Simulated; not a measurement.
The numbers below are computed, except where a source is named.
Ge+, 31 electrons, occupied as [Ar] 3d10 4s2 4p1. Code: a radial shooting solver on a logarithmic mesh with Libxc functionals. Model: scalar-relativistic Kohn-Sham, PBE, spin-unpolarised, spherical densities, point nucleus.

Unscreened Slater integrals over Kohn-Sham orbitals (hartree). Empty in this configuration: 5s.

integral,value
"F0(4p,4p)",0.35410
"F2(4p,4p)",0.18388
"F0(4p,4s)",0.39113
"G1(4p,4s)",0.25228
"F0(4p,3d)",0.46330
"F2(4p,3d)",0.088487
"G1(4p,3d)",0.033037
"G3(4p,3d)",0.028270
"F0(4p,3p)",0.46731
"F2(4p,3p)",0.076144
"G0(4p,3p)",0.017982
"G2(4p,3p)",0.020452
"F0(4p,5s)",0.20155
"G1(4p,5s)",0.023499
"F0(4s,4s)",0.44462
"F0(4s,3d)",0.56727
"G2(4s,3d)",0.054897
"F0(4s,3p)",0.57423
"G1(4s,3p)",0.034088
"F0(4s,5s)",0.20772
"G0(4s,5s)",0.012128
"F0(3d,3d)",1.2621
"F2(3d,3d)",0.58728
"F4(3d,3d)",0.36606
"F0(3d,3p)",1.3213
"F2(3d,3p)",0.62577
"G1(3d,3p)",0.76750
"G3(3d,3p)",0.46886
"F0(3d,5s)",0.22349
"G2(3d,5s)",0.0066839
"F0(3p,3p)",1.3970
"F2(3p,3p)",0.69803
"F0(3p,5s)",0.22450
"G1(3p,5s)",0.0048168
"F0(5s,5s)",0.16309

Derived for the open shells (J is the average intra-shell exchange parameter used in DFT+U). 4p: J = F2/5 = 0.03678 hartree.

Cost: the run behind this took 0.14 s (wall time) on one thread of Arm Neoverse N1. The host was shared, so the time is rough.
